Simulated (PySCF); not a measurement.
**Magnetisability: `C=C1[C@@H](C)O[C@@H]1F`, C5H7FO**

Molfile (atoms numbered from 1):
```
C5H7FO
     RDKit          3D

 14 14  0  0  0  0  0  0  0  0999 V2000
    1.4137   -1.1698    0.6113 C   0  0  0  0  0  0  0  0  0  0  0  0
    0.7395   -0.1257    0.1865 C   0  0  0  0  0  0  0  0  0  0  0  0
   -0.4158    0.1518   -0.7431 C   0  0  1  0  0  0  0  0  0  0  0  0
   -1.7580   -0.4511   -0.3731 C   0  0  0  0  0  0  0  0  0  0  0  0
   -0.3095    1.5608   -0.4222 O   0  0  0  0  0  0  0  0  0  0  0  0
    0.7892    1.3601    0.4190 C   0  0  2  0  0  0  0  0  0  0  0  0
    1.9252    1.9631   -0.0621 F   0  0  0  0  0  0  0  0  0  0  0  0
    1.1765   -2.1646    0.2750 H   0  0  0  0  0  0  0  0  0  0  0  0
    2.2296   -1.0650    1.3056 H   0  0  0  0  0  0  0  0  0  0  0  0
   -0.1908   -0.0177   -1.8029 H   0  0  0  0  0  0  0  0  0  0  0  0
   -1.9718   -0.2749    0.6782 H   0  0  0  0  0  0  0  0  0  0  0  0
   -2.5418    0.0045   -0.9717 H   0  0  0  0  0  0  0  0  0  0  0  0
   -1.7382   -1.5211   -0.5604 H   0  0  0  0  0  0  0  0  0  0  0  0
    0.6515    1.7490    1.4376 H   0  0  0  0  0  0  0  0  0  0  0  0
  1  2  2  0
  2  3  1  0
  3  4  1  0
  3  5  1  0
  5  6  1  0
  6  7  1  0
  6  2  1  0
  1  8  1  0
  1  9  1  0
  3 10  1  6
  4 11  1  0
  4 12  1  0
  4 13  1  0
  6 14  1  1
M  END
```

Theory: GIAO KT2/MINI magnetisability, rotational g tensor and spin-rotation constants, non-relativistic, gas phase in PySCF. Geometry: GFN2-xTB.

Problem. How diamagnetic is it, and how anisotropic?

Solution. Isotropic -1035 × 10⁻³⁰ J/T², or -62.3 × 10⁻⁶ cm³/mol; principal values -1062, -1041, -1002 × 10⁻³⁰ J/T², anisotropy 53 × 10⁻³⁰ J/T² (root of half the summed squared differences of the principal values). The susceptibility is in cgs units.

Problem. Split it along the inertial axes a, b, c into diamagnetic and paramagnetic parts about the centre of mass, with the quadrupole moment.

Solution. 
```
axis  χ (10⁻⁶ cm³/mol)  diamagnetic (10⁻⁶ cm³/mol)  paramagnetic (10⁻⁶ cm³/mol)  summed x² of all electrons (Å²)  quadrupole Θ (D Å)
   a             -63.9                      -393.2                        329.3                            116.3               -0.79
   b             -62.5                      -576.4                        513.9                             73.2               -0.69
   c             -60.5                      -804.0                        743.4                             19.5               +1.48
```
Anisotropies 2χaa − χbb − χcc = -4.8 and 2χbb − χaa − χcc = -0.6 × 10⁻⁶ cm³/mol. Θ is traceless in Buckingham's convention.

Problem. And the rotational g tensor?

Solution. 
| axis | rotational constant (GHz) | g | nuclear part | electronic part |
| --- | --- | --- | --- | --- |
| a | 4.0843 | -0.0339 | 0.5978 | -0.6318 |
| b | 2.4584 | -0.0221 | 0.5714 | -0.5935 |
| c | 1.6707 | -0.0176 | 0.5659 | -0.5835 |

Asymmetric top; isotopes 12C, 19F, 1H, 16O; no vibrational averaging.

The PySCF run behind this (14 atoms in its input) took 6.8 s of wall time on one thread of Arm Neoverse V1, with a peak memory of 0.46 GiB. The host was shared with other jobs.
